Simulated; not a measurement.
The fermium ion Fm36+, 64 electrons, occupied as [Kr] 4d10 4f14 5s2 5p2. Method: scalar-relativistic Kohn-Sham, SCAN, spin-polarised, spherical densities, finite nucleus; open shells are filled with parallel spins first (spin-orbit coupling, left out, can overturn this in heavy ions); meta-GGA in the generalised Kohn-Sham scheme; Fermi nuclear charge, rms radius 5.89 fm (estimated from 0.836 A^(1/3) + 0.57 fm); computed with a radial shooting solver on a logarithmic mesh with Libxc functionals.

Normalised radial functions P(r) = r R(r), r in bohr:

```
   r/bohr * 4d down, o 4f down, + 5s down (the largest magnitude, 1.96, reaches the edge; | marks zero, & curves that meet)
 0.000647                             & +
0.0008425                             &  +
 0.001088                             &  +
 0.001417                             &   +
 0.001831                             &   +
 0.002365                             &    +
 0.003079                             &    +
 0.003977                             &    +
 0.005179                             &    +
  0.00669                             &   +
 0.008711                             &  +
  0.01125                             o&
  0.01454                            +o*
  0.01893                         +   o *
  0.02445                       +     o   *
  0.03184                      +      o     *
  0.04113                       +     |o        *
  0.05312                            +| o           *
  0.06917                             |   o +          *
  0.08936                             |       o +      *
   0.1164                             |       +  * o
   0.1503                           +*|                   o
   0.1942             *  +            |                        o
   0.2528  *             +            |                          o
   0.3266  *                          |+                      o
   0.4252           *                 |               o  +
   0.5493                    *        |       o              +
   0.7153                           * |  o           +
   0.9239                             *o   +
    1.193                             &+
    1.554                             &
```

4d down: eigenvalue -2114.0 eV, 1 radial node at r = 0.147 bohr, <r> = 0.308 bohr, 90 % of the charge inside 0.452 bohr. 4f down: eigenvalue -1681.0 eV, 0 radial nodes, <r> = 0.294 bohr, 90 % of the charge inside 0.446 bohr. 5s down: eigenvalue -1457.3 eV, 4 radial nodes at r = 0.0131, 0.0552, 0.143, 0.320 bohr, <r> = 0.525 bohr, 90 % of the charge inside 0.731 bohr.

Cost: the run behind this took 0.28 s of wall time on one thread (processor not recorded).
